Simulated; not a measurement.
Neutral thorium inside a hard spherical wall (all orbitals vanish at R), configuration held at [Rn] 6d2 7s2 and not refilled when levels cross. Calculated with a radial shooting solver on a logarithmic mesh with Libxc functionals: scalar-relativistic Kohn-Sham, LDA (Slater exchange, Perdew-Wang correlation), spin-polarised, spherical densities, point nucleus; open shells are filled with parallel spins first (spin-orbit coupling, left out, can overturn this in heavy ions). Eigenvalues in eV for spin up, with the zero of energy where the potential of the charges vanishes at infinity; a dash marks a level that is unbound or too diffuse for the functional's potential to be trusted. A positive occupied level is held by the wall or, in an anion where self-interaction has pushed it up, behind a barrier. The pressure on the wall is -dE/dV.

R (bohr),E (hartree),kinetic (hartree),e(6s),e(6p),e(7s),e(6d),"e(7p, empty)","e(7d, empty)",pressure (GPa)
free,-26434.2705,30840.785,-46.266,-23.691,-4.819,-3.516,-1.450,-,0
20,-26434.2705,30840.785,-46.266,-23.691,-4.819,-3.516,-1.450,0.662,< 0.0001
15,-26434.2705,30840.785,-46.264,-23.689,-4.818,-3.515,-1.441,1.061,0.000113
12,-26434.2703,30840.788,-46.243,-23.668,-4.802,-3.497,-1.374,1.737,0.00467
8,-26434.2520,30840.927,-45.595,-23.047,-4.255,-2.951,-0.203,5.623,0.701
6,-26434.1229,30841.613,-43.491,-21.087,-1.902,-1.036,3.868,14.112,10.1
5,-26433.8336,30842.918,-40.877,-18.707,2.151,1.728,10.289,25.015,46.1
4,-26432.8096,30847.280,-35.366,-13.545,13.833,8.704,27.160,49.642,279
3.5,-26431.3652,30853.173,-30.053,-8.100,27.873,16.534,45.839,74.426,802
2.5,-26419.5378,30896.037,-2.611,25.021,115.40,64.334,151.41,201.59,10100
1.5,-26302.0664,31257.865,208.95,283.92,658.44,379.72,750.04,846.86,369000

Time and hardware: 11 timed runs behind this took 0.32 to 0.38 s of wall time each (median 0.33 s), on one thread (processor not recorded).
